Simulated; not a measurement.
The numbers below are computed, except where a source is named.
Question: Isoelectronic series with 55 electrons, all held in the configuration [Kr] 4d10 4f9, which need not be the ground one along the series. Code: a radial shooting solver on a logarithmic mesh with Libxc functionals. Model: scalar-relativistic Kohn-Sham, PBE, spin-polarised, spherical densities, point nucleus; open shells are filled with parallel spins first (spin-orbit coupling, left out, can overturn this in heavy ions). Total energies (hartree) and orbital eigenvalues (eV) (* marks an orbital that is empty in some or all of the ions):

| ion | E (hartree) | 5s down* | 5s up* | 4f down | 4f up | 4d down |
|---|---|---|---|---|---|---|
| Lr48+ | -36110.9518 | -2141.595 | -2147.127 | -2541.005 | -2554.298 | -2982.579 |
| Rf49+ | -37007.3744 | -2224.482 | -2230.114 | -2638.087 | -2651.596 | -3088.759 |
| Db50+ | -37920.3726 | -2309.342 | -2315.076 | -2736.891 | -2750.615 | -3196.769 |
| Sg51+ | -38850.4020 | -2396.220 | -2402.059 | -2837.416 | -2851.354 | -3306.611 |
| Hs53+ | -40763.5530 | -2576.238 | -2582.295 | -3043.627 | -3057.994 | -3531.804 |
| Mt54+ | -41747.7739 | -2669.489 | -2675.659 | -3149.312 | -3163.894 | -3647.160 |
| Ds55+ | -42751.2349 | -2764.984 | -2771.270 | -3256.716 | -3271.512 | -3764.359 |
| Rg56+ | -43774.6095 | -2862.790 | -2869.195 | -3365.839 | -3380.849 | -3883.404 |
| Cn57+ | -44818.6327 | -2962.980 | -2969.508 | -3476.681 | -3491.905 | -4004.296 |
| Fl59+ | -46971.9254 | -3170.845 | -3177.627 | -3703.517 | -3719.169 | -4251.636 |

Estimate the row of Bh52+.

Answer: E (hartree) -39797.9527; 5s down* -2485.168; 5s up* -2491.114; 4f down -2939.661; 4f up -2953.814; 4d down -3418.289.

Cost: 11 timed runs behind this needed 0.26 to 0.28 s of wall time each (median 0.27 s), on one thread (processor not recorded).
